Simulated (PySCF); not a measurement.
# NQR parameters of InMe2(S2COMe) (COC1[S][In]([CH3])([CH3])<-[S]=1, C4H9InOS2)

Geometry:
```json
{"atom": "In1", "x (Å)": "1.483", "y (Å)": "-0.069", "z (Å)": "0.404"}
{"atom": "C2", "x (Å)": "1.691", "y (Å)": "-0.135", "z (Å)": "2.545"}
{"atom": "H3", "x (Å)": "2.450", "y (Å)": "0.587", "z (Å)": "2.879"}
{"atom": "H4", "x (Å)": "1.993", "y (Å)": "-1.140", "z (Å)": "2.873"}
{"atom": "H5", "x (Å)": "0.726", "y (Å)": "0.121", "z (Å)": "3.004"}
{"atom": "C6", "x (Å)": "2.684", "y (Å)": "-0.493", "z (Å)": "-1.331"}
{"atom": "H7", "x (Å)": "2.074", "y (Å)": "-0.334", "z (Å)": "-2.232"}
{"atom": "H8", "x (Å)": "3.032", "y (Å)": "-1.536", "z (Å)": "-1.312"}
{"atom": "H9", "x (Å)": "3.560", "y (Å)": "0.170", "z (Å)": "-1.368"}
{"atom": "S10", "x (Å)": "-0.112", "y (Å)": "1.925", "z (Å)": "-0.191"}
{"atom": "C11", "x (Å)": "-1.276", "y (Å)": "0.698", "z (Å)": "-0.391"}
{"atom": "O12", "x (Å)": "-2.471", "y (Å)": "1.114", "z (Å)": "-0.747"}
{"atom": "C13", "x (Å)": "-3.523", "y (Å)": "0.183", "z (Å)": "-0.941"}
{"atom": "S14", "x (Å)": "-0.953", "y (Å)": "-0.959", "z (Å)": "-0.157"}
{"atom": "H15", "x (Å)": "-4.398", "y (Å)": "0.776", "z (Å)": "-1.230"}
{"atom": "H16", "x (Å)": "-3.263", "y (Å)": "-0.534", "z (Å)": "-1.734"}
{"atom": "H17", "x (Å)": "-3.723", "y (Å)": "-0.372", "z (Å)": "-0.011"}
```

Level of theory for the field gradients with picture change: PBE0/pcSseg-1 (x2c-TZVPall-2c with s functions decontracted on In, pcSseg-1 with s functions decontracted on S), spin–orbit X2C-1e with SNSO screening, no solvent, finite nuclei, PBE0-D3(BJ)/def2-SVP geometry (PySCF 2.14.0).

Quadrupole moments (barn): 115In 0.77, 33S -0.0678, 17O -0.02558.

(1) Give Vzz, the asymmetry η and eQq/h.

(2) What do the heavy atoms' gradients become without picture change?

## Answers

(1) 
```csv
nucleus,atoms,Vzz (au),η,eQq/h (MHz)
115In,In1,-4.648,0.57,-841.0
33S,S10/S14,1.997,0.19,-31.8
17O,O12,1.761,0.28,-10.58
```

(2) 
| atoms | with picture change | without |
| --- | --- | --- |
| In1 | -4.648 | -5.145 |

Vzz in au. Without picture change the untransformed operator acts on decoupled orbitals, whose amplitude near the nucleus is too large.

Run time: the PySCF run behind this (17 atoms in its input) took 9.9 min on one thread of Arm Neoverse V1, with a peak memory of 2 GiB. The host was shared with other jobs.
